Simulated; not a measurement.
## One elementary step

Start structure (Si₂NH₁₀F, closed shell), relaxed at PBE0-D4/def2-TZVP:

```
14
angstrom
Si 0.5339 -0.1106 -1.0095
H 1.9686 -0.3950 -0.7693
H -0.2465 -1.3671 -1.1275
H -0.0124 0.7082 0.1084
Si 0.2947 1.1295 -2.9828
H -0.5942 -0.2391 3.9067
N -0.8922 -0.4399 2.9597
H 0.2040 -1.2898 2.1242
F 0.8534 -1.7617 1.5842
H 0.8147 0.3743 -4.1559
H -1.1390 1.4452 -3.2372
H 1.0380 2.4174 -2.8956
H -1.0382 0.4437 2.4857
H -1.7851 -0.9153 3.0089
```

The step: Si₂H₆ ([SiH3][SiH3]) + NH₃ + HF → Si₂NH₇ ([NH2][SiH2][SiH3]) + HF + H₂; bonds formed: Si1–N7, H2–H8, H6–F9; bonds broken: Si1–H2, H6–N7, H8–F9. Program: an electronic-structure code. Basis: def2-TZVPP and def2-QZVPP. Cores are frozen in the correlated methods. Extrapolation: Hartree–Fock as exp(−7.88 √X), correlation as X^−2.97. Energies below are by CCSD(T) at an estimated basis limit (MP2 extrapolated from triple and quadruple zeta, plus CCSD(T) − MP2 in triple zeta).

Q: What are the electronic barrier and the energy of the step, from the start structure to the end structure? (Judge from chemistry; the value comes from the calculation.)

A: By the calculation: Barrier 36.38 kcal/mol; step energy -0.56 kcal/mol (downhill); reverse barrier, their difference, 36.94 kcal/mol. Barrier and step energy count from the start structure, the reverse barrier from the end structure.

The saddle point: One imaginary mode of 715i cm⁻¹.
```
  pair  start (Å)  saddle (Å)  end (Å)
Si1–N7       4.23        1.89     1.77
 H2–H8       3.51        0.98     0.75
 H6–F9       3.13        1.45     0.96
Si1–H2       1.48        1.93     4.06
 H6–N7       1.01        1.08     1.65
 H8–F9       0.97        1.18     2.49
```

Zero-point energy (harmonic, PBE0-D4): ZPE is 61.58 kcal/mol at the start and 60.88 kcal/mol at the saddle, so the barrier goes from 36.38 to 35.68 kcal/mol.

T1 diagnostic: at most 0.013.

Labels in which every atom is bracketed show which atoms are joined, not bond orders.

For scale, one of the runs: CCSD(T)/def2-TZVPP, 286 basis functions, launched by `dft run in.yaml --threads 8 --pin off --events-out ev --progress --plain --max-ram 19148MiB`. Time: 2.4 min of wall clock on 8 CPU threads of an Arm Neoverse V1; the host was shared. Peak host memory: 8.4 GiB.
